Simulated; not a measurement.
Reactions of `C=C(F)[SiH](O)O`.

Computed with an electronic-structure code on PBE0-D4/def2-TZVP structures; ΔE is electronic, products minus reactants. CCSD(T)/CBS adds triple-zeta CCSD(T) − MP2 to the extrapolated MP2 energy (def2 sets, frozen cores). This one scheme is used for every species. DFT in def2-TZVPP. B3LYP here is the variant with VWN-RPA as its local correlation; programs differ in this. For Ga outer-core shells are correlated without core-valence functions, which leaves a few kJ/mol of doubt a bond. Scalar relativity is left out up to krypton. Each species was taken in one conformer, which may not be the lowest.

| reaction | CCSD(T)/CBS(def2) (eV) |
| --- | --- |
| `C=C(F)[SiH](O)O` + `[GaH3]` → `C=[C](F)[GaH2]` + `O[SiH2]O` | -0.03 |
| `C=C(F)[SiH](O)O` + NH₃ → `N[SiH](O)O` + `C=CF` | ? |
| `C=C(F)[SiH](O)O` + `C[SiH](F)F` → `O[SiH](O)C[SiH](F)F` + `C=CF` | -0.18 |
| `C=C(F)[SiH](O)O` + `CN[SiH3]` → `CN([SiH3])[SiH](O)O` + `C=CF` | -0.83 |

Q: Fill in the missing values. (Estimate.)

A: Computed: `C=C(F)[SiH](O)O` + NH₃ → `N[SiH](O)O` + `C=CF`: -0.73 eV.

Largest T1 diagnostic: 0.013, for `C=[C](F)[GaH2]`.

Wall-clock times of runs on species here: PBE0-D4/def2-TZVP vibrational analysis (9 runs), 7.5 s to 2.8 min each. They ran on 2 to 4 threads of various AMD EPYC and Arm Neoverse processors (where recorded). Some shared hosts; development build.
